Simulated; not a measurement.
CH₃IO₂Sn, SMILES `O=[CH][SnH]([OH])[I]`. Total charge 0; spin multiplicity 1. Sn, I: def2 effective core potential.

Z-matrix (Å, degrees):
```
Sn
C 1 2.216
I 1 2.687 2 104.8
O 1 1.952 2 103.8 3 -115.9
H 1 1.701 2 122.6 3 124.8
O 2 1.194 1 118.3 3 114.0
H 2 1.112 1 120.2 3 -62.6
H 4 0.962 1 111.9 2 26.2
```

Problem. List the harmonic frequencies (cm⁻¹, unscaled) at PBE0-D4/def2-TZVP. (Estimate.)

Solution. The calculation gave: 48, 63, 101, 130, 198, 243, 284, 483, 539, 577, 638, 822, 888, 1341, 1798, 1955, 2872, 3870.

Problem. Is this a minimum?

Solution. Yes, all 18 modes are real.

Problem. Give the ideal-gas thermochemistry at 298.15 K and 1 bar (rigid rotor, harmonic oscillator; point group C1, symmetry number 1).

Solution. Zero-point energy 100.8 kJ/mol; H(298) − E = 125.0 kJ/mol; entropy 404.0 J/(mol·K), of which translation 179.7, rotation 125.6, vibration 98.7; G(298) − E = 4.6 kJ/mol. Modes under 100 cm⁻¹ are hindered rotations or soft bends, so the harmonic entropy is rough.

Problem. Rotational constants (cm⁻¹)?

Solution. 0.08805, 0.02334, 0.02078.

Wall-clock times of runs on this molecule (8 atoms): PBE0-D4/def2-TZVP vibrational analysis, 2.5 min; PBE0-D4/def2-TZVP relaxation, 2.6 min. They ran on 4 threads of virtual AMD Turin. The hosts were shared, so the times are rough. The program was a development build.
